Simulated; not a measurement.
Pa+, 90 electrons, occupied as [Rn] 5f2 7s2.

Calculated with a radial shooting solver on a logarithmic mesh with Libxc functionals: Dirac Kohn-Sham, BLYP, spin-unpolarised, spherical densities, finite nucleus; open shells are shared between the two j in proportion to 2j + 1; Fermi nuclear charge, rms radius 5.6995 fm.

Energy parts (hartree):
| part | energy |
|---|---|
| total | -27287.4719 |
| kinetic | 33182.9837 |
| electron-nucleus | -70179.6961 |
| Hartree | 10179.1824 |
| exchange-correlation | -469.9419 |

Orbitals (lengths in bohr, moments of r in powers of bohr; <r^-3> diverges for s and p1/2; r(max) is where P^2 peaks):
orbital      occ.  eigenvalue (hartree)    r(max)      <r^2>   <1/r>  <r^-3>  small-component weight
1s1/2           2             -4139.635  0.008290  0.0002703   120.1       -                1.24e-01
2s1/2           2             -770.1905   0.04938   0.003988   30.30       -                2.92e-02
2p1/2           2             -743.1639   0.03532   0.002751   30.28       -                2.94e-02
2p3/2           4             -609.9160   0.04412   0.003917   22.50   33960                2.49e-02
3s1/2           2             -193.8463    0.1393    0.02579   11.04       -                1.00e-02
3p1/2           2             -181.3958    0.1290    0.02317   10.96       -                9.97e-03
3p3/2           4             -150.7877    0.1465    0.02931   8.903    8383                8.66e-03
3d3/2           4             -130.7085    0.1127    0.02203   8.806    1490                8.56e-03
3d5/2           6             -124.4601    0.1174    0.02366   8.387    1154                8.23e-03
4s1/2           2             -49.18586    0.3103     0.1200   4.731       -                3.61e-03
4p1/2           2             -43.56451    0.3062     0.1198   4.624       -                3.51e-03
4p3/2           4             -35.62997    0.3404     0.1477   3.916    2196                3.01e-03
4d3/2           4             -26.57718    0.3284     0.1477   3.735   364.9                2.80e-03
4d5/2           6             -25.11320    0.3382     0.1566   3.587   275.1                2.68e-03
4f5/2           6             -13.22611    0.2887     0.1518   3.315   67.25                2.34e-03
4f7/2           8             -12.84877    0.2930     0.1563   3.260   63.03                2.29e-03
5s1/2           2             -11.01835    0.6475     0.5215   2.089       -                1.14e-03
5p1/2           2              -8.85216    0.6670     0.5687   1.978       -                1.05e-03
5p3/2           4              -7.00379    0.7389     0.7023   1.717   509.3                8.82e-04
5d3/2           4              -3.82229    0.8026     0.9035   1.491   69.12                6.92e-04
5d5/2           6              -3.54991    0.8266     0.9624   1.436   51.38                6.54e-04
5f5/2    0.857143              -0.35097     1.104      2.959  0.8765   5.013                2.66e-04
5f7/2     1.14286              -0.32459     1.126      3.166  0.8518   4.545                2.53e-04
6s1/2           2              -1.92599     1.386      2.548  0.8801       -                2.77e-04
6p1/2           2              -1.30430     1.514      3.208  0.7784       -                2.20e-04
6p3/2           4              -1.00046     1.707      4.151  0.6713   80.67                1.71e-04
7s1/2           2              -0.35350     3.365      15.87  0.3344       -                4.52e-05

The highest occupied level is 5f7/2 at -8.832 eV. For comparison, the ionisation energy in NIST's Atomic Spectra Database is 11.9 eV (semi-empirical). In exact Kohn-Sham theory the highest level is minus the ionisation energy, but local and semilocal functionals leave it too shallow, through self-interaction and a potential that decays too fast; potentials with the right tail come closer. The electron density at the nucleus is 5.725e+06 e/bohr^3. Summed over all electrons, <r^2> = 85.62 bohr^2, which gives a Langevin (diamagnetic) susceptibility term of -67.8 x 10^-6 cm^3/mol.

Beside tabulated values, note that spin-unpolarised runs miss the spin-polarisation part of the exchange energy of open shells.

Timing: the calculation behind this needed 0.17 s of wall time on one thread (processor not recorded).
